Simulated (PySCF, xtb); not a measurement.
CH₅NOZn, SMILES [O](C)[Zn][NH2].

xtb with GFN2-xTB at its own geometry gives an orbital gap of 3.12 eV and a dipole moment of 2.96 D.

Geometry: PBE0-D3(BJ)/def2-SVP. The structure was generated by enumeration; whether it is a known compound was not checked. The values are those of a single conformer.

Question: What does PBE0/def2-TZVP run with PySCF give? (The exact figures need the calculation; the answer reports its results.)

Answer: gap 6.40 eV (levels -7.07 and -0.68 eV), dipole 2.20 D.
